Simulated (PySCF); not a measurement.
A side-by-side comparison of computed properties.

First species: C3H11NOSi2.
Numbering: `[OH:1][SiH2:2][N:3]1[CH2:4][CH2:5][SiH2:6][CH2:7]1` (hydrogens: H8 on O1; H9, H10 on Si2; H11, H12 on C4; H13, H14 on C5; H15, H16 on Si6; H17, H18 on C7)

Second species: C6H10O2.
SMILES: `CC(C)=C(C)C(=O)O`

Levels: wB97X-D/def2-SVPD for HOMO energy, LUMO energy, HOMO–LUMO gap and static isotropic polarisability; TDDFT wB97X-D/def2-SVPD for lowest singlet excitation; TDA wB97X-D/def2-SVPD for lowest triplet excitation (Tamm–Dancoff). Geometries: GFN2-xTB. Each species is one conformer at its optimised geometry, gas phase, non-relativistic unless stated. Electronic properties by PySCF.

The conformers computed, where there is a choice (atom-mapped SMILES and torsion angles):
- `[CH3:1][C:2]([CH3:3])=[C:4]([CH3:5])[C:6](=[O:7])[OH:8]`: C2–C4–C6–O7 13°, H–O8–C6–C4 180°

The conformers of `O[SiH2]N1CC[SiH2]C1` aren't listed.

Task: Which has the higher HOMO–LUMO gap?

Result: The first: 10.04 eV against 9.62 eV, a difference of 0.42 eV.

Task: Which of the two has the higher static isotropic polarisability, and by how much?

Result: The first: 96.0 au against 81.5 au, a difference of 14.5 au.

Task: Which has the higher S1 energy?

Result: The first: 5.99 eV against 5.00 eV, a difference of 0.99 eV.

Task: Which has the higher LUMO energy?

Result: The first: 1.79 eV against 0.68 eV, a difference of 1.11 eV.

Task: Which of the two has the higher T1 energy, and by how much?

Result: The first: 5.86 eV against 3.55 eV, a difference of 2.31 eV.

Task: Which of the two has the higher HOMO energy, and by how much?

Result: The first: -8.25 eV against -8.94 eV, a difference of 0.69 eV.

On the first: The vertical singlet–triplet gap S1 − T1 is 0.13 eV (TDDFT singlet less Tamm–Dancoff triplet; S1: HOMO→LUMO, weight 0.87; T1: HOMO→LUMO, weight 0.72). S1 lies 4.05 eV below the HOMO–LUMO gap; its leading configuration is HOMO→LUMO, weight 0.87.

On the second: S1 lies 4.62 eV below the HOMO–LUMO gap; its leading configuration is HOMO−1→LUMO, weight 0.86. The principal polarisabilities are 57.3, 84.1 and 103.3 au; their mean is the isotropic value.

Of two timed runs behind this (TDDFT wB97X-D/def2-SVPD; inputs of 18 atoms), the shorter needed 49 s of wall time and the longer 97 s, on one thread (processor not recorded).
